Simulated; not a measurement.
Consider the formal exchange of groups at a Te–Si bond: `C=C[Te][SiH3]` + `C=CCS` → `C=C[Te]C=C` + `[SiH3]CS`.

Gas-phase electronic energies from the program, PBE0-D4/def2-TZVP geometries. CCSD(T)/CBS adds triple-zeta CCSD(T) − MP2 to the extrapolated MP2 energy (def2 sets, frozen cores). DFT in def2-TZVPP. B3LYP here is the variant with VWN-RPA as its local correlation; programs differ in this. Elements past krypton have def2 core potentials. For Te outer-core shells are correlated without core-valence functions, which leaves a few kJ/mol of doubt a bond. One conformer a species, not always the lowest.

`C=C[Te][SiH3]`:

Cartesian coordinates in Å:
```
C -1.578 -1.293 1.159
C -1.023 -0.207 0.643
Te 0.854 0.527 1.247
Si 1.617 0.944 -1.086
H -2.579 -1.594 0.865
H -1.070 -1.918 1.884
H -1.547 0.404 -0.085
H 1.901 -0.317 -1.817
H 0.567 1.698 -1.819
H 2.856 1.756 -0.992
```

`C=CCS`:

Cartesian coordinates in Å:
```
C -1.192 0.464 1.086
C -0.337 0.526 0.076
C 0.274 -0.660 -0.582
S 2.083 -0.747 -0.379
H -1.503 -0.487 1.507
H -1.608 1.359 1.532
H -0.039 1.495 -0.318
H -0.102 -1.585 -0.139
H 0.047 -0.690 -1.650
H 2.376 0.325 -1.133
```

`C=C[Te]C=C`:

```xyz
11

C    -2.825    0.063   -0.161
C    -1.523    0.181    0.056
Te   -0.043   -1.025   -0.784
C     1.530    0.001    0.123
C     2.817   -0.269   -0.036
H    -3.248   -0.691   -0.816
H    -3.527    0.734    0.323
H    -1.134    0.948    0.719
H     1.204    0.810    0.771
H     3.571    0.316    0.481
H     3.177   -1.068   -0.675
```

`[SiH3]CS`:

```xyz
9

Si    0.693   -0.320   -0.763
C    -0.144   -0.070    0.898
S    -1.867    0.458    0.699
H     0.003   -1.395   -1.518
H     2.127   -0.683   -0.581
H     0.616    0.949   -1.535
H    -0.194   -1.026    1.426
H     0.403    0.625    1.538
H    -1.638    1.462   -0.164
```

CCSD(T)/CBS gives +0.65 eV.

Another level gave +0.72 eV. Which?
A. BHLYP-D4/def2-TZVPP
B. HF/def2-TZVPP
C. BLYP-D4/def2-TZVPP
D. B3LYP-D4/def2-TZVPP

A. BHLYP-D4 0.72, B3LYP-D4 0.65, BLYP-D4 0.58, HF/def2-TZVPP 0.82 eV.

Largest T1 diagnostic among the species: 0.012.

In def2-TZVPP, CCSD(T) changes the Hartree–Fock value by −0.18 eV (the triples alone add −0.03 eV) and MP2 changes it by −0.18 eV. From r2SCAN to r2SCAN0 (25 % exact exchange), in def2-TZVPP and without D4, ΔE moves by +0.07 eV.

CCSD(T)/CBS has its own doubt, a few kJ/mol and more with outer-core shells, so smaller differences from it don't rank the levels.

Wall-clock times of runs on species here (9 to 11 atoms): BLYP-D4/def2-TZVPP single point (4 runs), 1.1 to 2.4 s each; PBE0-D4/def2-TZVPP single point (4 runs), 1.6 to 3.3 s each; BHLYP-D4/def2-TZVPP single point (4 runs), 1.8 to 5.5 s each; PBE0-D4/def2-TZVP relaxation (4 runs), 21 to 43 s each; CCSD(T)/def2-TZVPP single point (4 runs), 33 s to 5.6 min each; PBE0-D4/def2-TZVP vibrational analysis (4 runs), 80 s to 3.2 min each. They ran on 2 to 4 threads of Arm Neoverse V1 (where recorded). Some hosts were shared with other jobs. The program was a development build.
